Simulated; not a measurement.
All-electron atom: No XV in [Hg] 5f7 6p1. Calculated with a radial shooting solver on a logarithmic mesh with Libxc functionals: non-relativistic Kohn-Sham, TPSS, spin-polarised, spherical densities, point nucleus; open shells are filled with parallel spins first (spin-orbit coupling, left out, can overturn this in heavy ions); meta-GGA in the generalised Kohn-Sham scheme; relativity is left out, which matters for an element this heavy.

Radial electron density D(r) = 4 pi r^2 rho(r):

```
   r/bohr * D(r) (the largest magnitude, 193, reaches the edge; | marks zero)
0.0004929 |*
0.0005693 |*
0.0006575 |*
0.0007532 |*
0.0008699 | *
 0.001005 | *
  0.00116 |  *
  0.00134 |   *
 0.001547 |    *
 0.001773 |     *
 0.002048 |       *
 0.002365 |        *
 0.002731 |           *
 0.003154 |             *
 0.003642 |                *
 0.004173 |                   *
 0.004819 |                       *
 0.005566 |                           *
 0.006428 |                              *
 0.007423 |                                 *
 0.008573 |                                   *
 0.009822 |                                    *
  0.01134 |                                     *
   0.0131 |                                    *
  0.01513 |                                   *
  0.01747 |                                  *
  0.02002 |                                  *
  0.02312 |                                    *
   0.0267 |                                        *
  0.03083 |                                             *
  0.03561 |                                                  *
  0.04113 |                                                     *
  0.04712 |                                                      *
  0.05441 |                                                    *
  0.06284 |                                                 *
  0.07258 |                                               *
  0.08382 |                                                *
   0.0968 |                                                   *
   0.1109 |                                                      *
   0.1281 |                                                    *
   0.1479 |                                              *
   0.1708 |                                       *
   0.1973 |                                     *
    0.226 |                                       *
    0.261 |                                         *
   0.3015 |                                     *
   0.3482 |                            *
   0.4021 |                   *
   0.4643 |              *
    0.532 |              *
   0.6144 |              *
   0.7096 |             *
   0.8195 |         *
   0.9464 |     *
    1.093 |   *
    1.252 | *
    1.446 |*
     1.67 |*
    1.929 *
    2.228 *
    2.572 *
    2.947 *
    3.404 *
```

D(r) has 5 maxima, at r = 0.0112, 0.0456, 0.114, 0.259, 0.595 bohr, and minima at 0.0186, 0.0743, 0.193, 0.495 bohr, inside which lie 1.89, 11.43, 31.22, 62.14 electrons.

The calculation behind this took 0.34 s on one thread (processor not recorded).
